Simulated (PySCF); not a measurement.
Parent: `[cH:1]1[cH:2][cH:3][cH:4][cH+:5][cH:6][cH:7]1` (charge +1), [C7H7]+.

The calculation used PBE0-D3(BJ)/def2-SVP geometry optimisation, gas phase (PySCF). One conformer each, not checked by frequencies here.

```tsv
coordinate of the parent	value
C1–C2	1.397 Å
C2–C3	1.397 Å
C3–C4	1.397 Å
C4–C5	1.397 Å
C5–C6	1.397 Å
C6–C7	1.397 Å
C1–C7	1.397 Å
C2–C1–C7	128.6°
C1–C2–C3	128.6°
C2–C3–C4	128.6°
C3–C4–C5	128.6°
C4–C5–C6	128.6°
C5–C6–C7	128.6°
C1–C7–C6	128.6°
```

**Question.** How does the shared frame change in `[CH3:1][N:2]([CH3:3])[c:4]1[cH:5][cH:6][cH:7][cH:8][cH:9][cH+:10]1` (charge +1), [C9H12N]+? Atoms pair as C1 = C4, C2 = C5, C3 = C6, C4 = C7, C5 = C8, C6 = C9, C7 = C10 (parent first).

**Answer.** 
```csv
parent,relative,value in the relative,change
C1–C2,C4–C5,1.435 Å,+0.038
C2–C3,C5–C6,1.372 Å,-0.025
C3–C4,C6–C7,1.417 Å,+0.020
C4–C5,C7–C8,1.371 Å,-0.026
C5–C6,C8–C9,1.417 Å,+0.020
C6–C7,C9–C10,1.372 Å,-0.025
C1–C7,C4–C10,1.435 Å,+0.038
C2–C1–C7,C5–C4–C10,122.9°,-5.7
C1–C2–C3,C4–C5–C6,130.3°,+1.7
C2–C3–C4,C5–C6–C7,131.1°,+2.5
C3–C4–C5,C6–C7–C8,127.1°,-1.5
C4–C5–C6,C7–C8–C9,127.2°,-1.4
C5–C6–C7,C8–C9–C10,131.1°,+2.5
C1–C7–C6,C4–C10–C9,130.3°,+1.7
```

Of the parent's bonds, C1–C2 and C1–C7 change most and about equally (+0.038 Å). Bonds of the relative outside the shared frame: C1–N2 1.457, N2–C3 1.457, N2–C4 1.341 Å.

Of two timed runs behind this (PBE0-D3(BJ)/def2-SVP geometry optimisation; inputs of 14 to 22 atoms), the shorter took 20 s of wall time and the longer 6.2 min, on one thread of Arm Neoverse V1. The hosts were shared with other jobs, which can slow a run.
